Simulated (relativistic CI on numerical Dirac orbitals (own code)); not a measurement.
**Electric-dipole transitions in Rn³⁸⁺**

These numbers are calculated, not measured: Dirac-Coulomb-Breit CI, separate exchange-only KLI orbitals for each configuration, a model potential for QED, unscaled Slater integrals (own radial code, finite nucleus).

CI space (outside the closed core [Ar] 3d10): 4s2 4p6 4d10 4f2, 4s2 4p6 4d9 4f3, 4s2 4p6 4d10 4f 5s, 4s2 4p5 4d10 4f3, 4s2 4p6 4d10 4f 5p, 4s2 4p6 4d10 5s2, 4s 4p6 4d10 4f3, 4s2 4p6 4d10 5s 5p, 4s2 4p6 4d10 4f 5d, 4s2 4p6 4d9 4f2 5s, 4s2 4p6 4d10 5p2, 4s2 4p6 4d10 5s 5d, 4s2 4p6 4d10 4f 5f, 4s2 4p6 4d9 4f2 5p, 4s2 4p6 4d10 5p 5d, 4s2 4p6 4d10 4f 5g, 4s2 4p6 4d10 4f 6s, 4s2 4p6 4d10 5d2, 4s2 4p6 4d10 4f 6p, 4s2 4p5 4d10 4f2 5s, 4s2 4p6 4d10 4f 6d, 4s2 4p6 4d10 4f 6g, 4s2 4p6 4d10 4f 7s, 4s 4p6 4d10 4f 5s2, 4s 4p6 4d10 4f 5p2. Double excitations out of closed p, d and f shells are left out; levels of such configurations are missing from the list, as are those of other unlisted configurations, and high levels can miss mixing partners.

| λ vac (Å) | Lower | Upper | A (s⁻¹) | gf | Branching (%) |
| --- | --- | --- | --- | --- | --- |
| 34.395 | 4s2 4p6 4d10 4f2 3F_2 [2] | 4s2 4p6 4d9 4f3 3D°_1 [390] | 6.85e+12 | 3.64e+00 | 66.3 |
| 34.731 | 4s2 4p6 4d10 4f2 1G_4 [4] | 4s2 4p6 4d9 4f3 1F°_3 [394] | 3.56e+12 | 4.51e+00 | 45.0 |
| 34.886 | 4s2 4p6 4d10 4f2 3H_4 [1] | 4s2 4p6 4d9 4f3 3G°_3 [381] | 7.91e+12 | 1.01e+01 | 86.7 |
| 34.904 | 4s2 4p6 4d10 4f2 1G_4 [4] | 4s2 4p6 4d9 4f3 3D°_3 [393] | 4.39e+12 | 5.62e+00 | 54.2 |
| 34.988 | 4s2 4p6 4d10 4f2 3H_5 [3] | 4s2 4p6 4d9 4f3 3G°_4 [389] | 8.79e+12 | 1.45e+01 | 90.4 |
| 35.072 | 4s2 4p6 4d10 4f2 3H_6 [7] | 4s2 4p6 4d9 4f3 3G°_5 [395] | 9.16e+12 | 1.86e+01 | 95.5 |
| 35.085 | 4s2 4p6 4d10 4f2 1I_6 [11] | 4s2 4p6 4d9 4f3 1H°_5 [400] | 9.32e+12 | 1.89e+01 | 98.1 |
| 35.377 | 4s2 4p6 4d10 4f2 1I_6 [11] | 4s2 4p6 4d9 4f3 1I°_6 [398] | 8.71e+12 | 2.12e+01 | 93.8 |
| 35.460 | 4s2 4p6 4d10 4f2 3H_6 [7] | 4s2 4p6 4d9 4f3 3H°_6 [391] | 8.09e+12 | 1.98e+01 | 93.6 |
| 35.549 | 4s2 4p6 4d10 4f2 3H_5 [3] | 4s2 4p6 4d9 4f3 3H°_5 [385] | 6.96e+12 | 1.45e+01 | 87.6 |
| 35.723 | 4s2 4p6 4d10 4f2 3H_4 [1] | 4s2 4p6 4d9 4f3 3H°_4 [370] | 7.04e+12 | 1.21e+01 | 97.3 |
| 36.020 | 4s2 4p6 4d10 4f2 3F_4 [10] | 4s2 4p6 4d9 4f3 3F°_4 [392] | 7.03e+12 | 1.23e+01 | 98.2 |
| 36.049 | 4s2 4p6 4d10 4f2 1G_4 [4] | 4s2 4p6 4d9 4f3 3F°_4 [380] | 3.90e+12 | 6.84e+00 | 80.9 |
| 36.702 | 4s2 4p6 4d10 4f2 3F_3 [5] | 4s2 4p6 4d9 4f3 3F°_3 [373] | 3.76e+12 | 5.31e+00 | 66.7 |
| 36.725 | 4s2 4p6 4d10 4f2 3F_4 [10] | 4s2 4p6 4d9 4f3 3G°_5 [387] | 4.74e+12 | 1.05e+01 | 85.8 |
| 36.768 | 4s2 4p6 4d10 4f2 3F_2 [2] | 4s2 4p6 4d9 4f3 3F°_2 [357] | 5.88e+12 | 5.96e+00 | 98.6 |
| 37.253 | 4s2 4p6 4d10 4f2 1G_4 [4] | 4s2 4p6 4d9 4f3 1H°_5 [366] | 2.64e+12 | 6.05e+00 | 83.8 |
| 37.317 | 4s2 4p6 4d10 4f2 1I_6 [11] | 4s2 4p6 4d9 4f3 3I°_7 [378] | 3.69e+12 | 1.16e+01 | 91.0 |
| 37.805 | 4s2 4p6 4d10 4f2 3H_6 [7] | 4s2 4p6 4d9 4f3 1K°_7 [363] | 3.19e+12 | 1.03e+01 | 95.9 |
| 37.836 | 4s2 4p6 4d10 4f2 3H_5 [3] | 4s2 4p6 4d9 4f3 3I°_6 [349] | 3.10e+12 | 8.65e+00 | 98.1 |

Terms are leading LS components. Brackets give the number of a level in order of energy, since labels repeat. The list gives strong lines, with weight on those to low levels, without lines whose two gauges differ by over a factor of 2.5, among the lowest 400 of 1958 levels, so that lines to higher ones, which can be the strongest, are missing. Levels whose partners in the same complex of configurations lie outside the list can be far off, and so can their lines. Rates are taken at the computed energies, electric ones in the length gauge.

At this charge energies of transitions that change n are usually good to better than 1 %, and those within a shell (Δn = 0) to a few per cent. Terms inside the open d or f shell come out 10 to 20 % too wide with unscaled integrals.

LS names give the leading component of a level, which can be under half, so a name can repeat, a term be missing and a line seem to break the LS rules.

Time and hardware: the calculation behind this took 5.1 s of wall time on one thread of Arm Neoverse N1. The host was shared, so the time is rough.
